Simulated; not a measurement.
`[OH][Ge][O][SiH3]` + `C[SiH3]` → `[CH3][Ge][OH]` + disiloxane at 700 K and 1 bar (redistribution).

Computed with an electronic-structure code on PBE0-D4/def2-TZVP structures; ΔE is electronic, products minus reactants. CBS: MP2 limit from def2 TZ/QZ plus the TZ coupled-cluster correction, frozen cores. This one scheme is used for every species. For Ge outer-core shells are correlated without core-valence functions, which leaves a few kJ/mol of doubt a bond. Scalar relativity is left out up to krypton. Each species was taken in one conformer, which may not be the lowest.

```json
{"species": "`[OH][Ge][O][SiH3]`", "CCSD(T)/CBS energy (Eh)": "-2518.03462", "H − E (kJ/mol)": "181.3", "S (J/(mol·K))": "451.5"}
{"species": "`C[SiH3]`", "CCSD(T)/CBS energy (Eh)": "-330.73916", "H − E (kJ/mol)": "210.8", "S (J/(mol·K))": "332.1"}
{"species": "`[CH3][Ge][OH]`", "CCSD(T)/CBS energy (Eh)": "-2191.75471", "H − E (kJ/mol)": "181.5", "S (J/(mol·K))": "381.1"}
{"species": "`[SiH3]O[SiH3]`", "CCSD(T)/CBS energy (Eh)": "-657.01000", "H − E (kJ/mol)": "210.4", "S (J/(mol·K))": "431.2"}
```

H − E and S are ideal-gas, rigid-rotor, harmonic terms from PBE0-D4/def2-TZVP, for one conformer and one mirror image of each species. 1 Eh = 2625.50 kJ/mol, R = 8.31446 J/(mol·K).

Problem. By hand: ΔE, ΔH, ΔS and ΔG.

Solution. ΔE = (-2191.75471) + (-657.01000) − (-2518.03462) − (-330.73916) = 0.00907 Eh = 23.8 kJ/mol. Δ(H − E) = 181.5 + 210.4 − 181.3 − 210.8 = -0.2, so ΔH = 23.6 kJ/mol. ΔS = 381.1 + 431.2 − 451.5 − 332.1 = 28.7 J/(mol·K). ΔG = 23.6 − 700 × (28.7)/1000 = 3.5 kJ/mol.

Problem. By hand: the equilibrium constant, and the temperature at which ΔG would vanish if ΔH and ΔS stayed fixed.

Solution. log₁₀ K = −ΔG/(RT ln 10) = -0.3. ΔG = 0 at ΔH/ΔS = 822 K.

TΔS isn't small against ΔH here. The sign of ΔG lies within the doubt. A doubt of 5 kJ/mol in ΔE shifts log₁₀ K by 0.4 here. Other conformers and mirror images would add mixing entropy, several J/(mol·K) or more a flexible species. Modes under 60 cm⁻¹, often nearly free rotors, make the harmonic entropy too high. These are equilibria of isolated gas molecules and say nothing of rates. Largest T1 diagnostic: 0.015 (customary marks: 0.02 for closed shells, 0.045 for open ones).

Wall times of runs on species here (7 to 9 atoms): PBE0-D4/def2-TZVP relaxation (4 runs), 2.9 to 56 s each; PBE0-D4/def2-TZVP vibrational analysis (4 runs), 18 s to 2.5 min each. They ran on 2 to 4 threads of Arm Neoverse V1 or Arm Neoverse V2 (where recorded). Some hosts were shared, and the program was a development build.
